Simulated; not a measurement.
Program: an electronic-structure code. Geometries: PBE0-D4/def2-TZVP. ΔE: electronic, gas phase. CCSD(T)/CBS adds triple-zeta CCSD(T) − MP2 to the extrapolated MP2 energy (def2 sets, frozen cores). Functionals use def2-TZVPP. B3LYP here is the variant with VWN-RPA as its local correlation; programs differ in this. For Br outer-core shells are correlated without core-valence functions, which leaves a few kJ/mol of doubt a bond. Scalar relativity is left out up to krypton. Each species was taken in one conformer, which may not be the lowest.

`F[SiH](F)Br` + `COCOC=O` → `O=CO[SiH](F)Br` + `COCF`  (formal exchange of groups at the Si–F bond)

`F[SiH](F)Br`:

Cartesian coordinates in Å:
```
F 0.696 1.249 0.728
Si 0.123 -0.034 0.010
F 0.538 0.045 -1.510
Br -2.055 -0.022 0.156
H 0.698 -1.238 0.617
```

`COCOC=O`:

Cartesian coordinates in Å:
```
C -0.087 -1.915 0.230
O 0.637 -0.900 0.895
C 0.699 0.278 0.211
O -0.606 0.895 0.238
C -0.698 2.063 -0.387
O 0.196 2.626 -0.951
H 0.312 -2.080 -0.779
H -1.149 -1.666 0.159
H 0.032 -2.825 0.816
H 1.408 0.933 0.717
H 0.985 0.147 -0.840
H -1.728 2.443 -0.308
```

`O=CO[SiH](F)Br`:

Cartesian coordinates in Å:
```
O 0.130 -1.654 -0.979
C 0.855 -1.270 -0.112
O 0.737 -0.083 0.500
Si -0.466 0.986 0.062
F -0.088 2.293 0.865
Br -2.417 0.285 0.748
H 1.708 -1.833 0.291
H -0.459 1.276 -1.374
```

`COCF`:

Z-matrix (Å, degrees):
```
C
O 1 1.414
H 1 1.097 2 110.8
H 1 1.089 2 107.0 3 118.9
H 1 1.093 2 111.3 3 -121.6
C 2 1.362 1 114.0 3 55.1
F 6 1.383 2 111.4 1 70.0
H 6 1.099 2 112.1 1 -48.8
H 6 1.091 2 107.6 1 -172.1
```

```
             level  ΔE (kJ/mol)
            PBE-D4         48.8
           PBE0-D4         49.0
          B3LYP-D4         48.0
               PBE         50.6
              PBE0         50.7
             B3LYP         51.2
SCS-MP2/def2-TZVPP         52.7
    MP2/def2-QZVPP         55.1
```

**Question.** What does CCSD(T)/CBS give? (An estimate is asked.)

**Answer.** Computed: +52.6 kJ/mol. The listed levels differ from it by -3.8, -3.6, -4.6, -2.0, -1.9, -1.4, 0.1, 2.5 kJ/mol.

Largest T1 diagnostic among the species: 0.014.

The D4 term adds −3.2 kJ/mol with B3LYP and −1.7 kJ/mol with PBE0; it sums over pairs of atoms, weighted by their polarisabilities, and B3LYP, whose exchange is more repulsive, gets the larger term.

CCSD(T)/CBS has its own doubt, a few kJ/mol and more with outer-core shells, so smaller differences from it don't rank the levels.

Wall-clock times of runs on species here (5 to 12 atoms): PBE-D4/def2-TZVPP single point (4 runs), 1.3 to 3.4 s each; PBE0-D4/def2-TZVPP single point (4 runs), 1.4 to 4.6 s each; B3LYP-D4/def2-TZVPP single point (4 runs), 1.8 to 6 s each; PBE0-D4/def2-TZVP relaxation (4 runs), 11 to 62 s each; PBE0-D4/def2-TZVP vibrational analysis (3 runs), 52 s to 3.2 min each; CCSD(T)/def2-TZVPP single point (4 runs), 40 s to 5.4 min each. They ran on 2 to 4 threads of Arm Neoverse V1 (where recorded). Some hosts were shared with other jobs. The program was a development build.
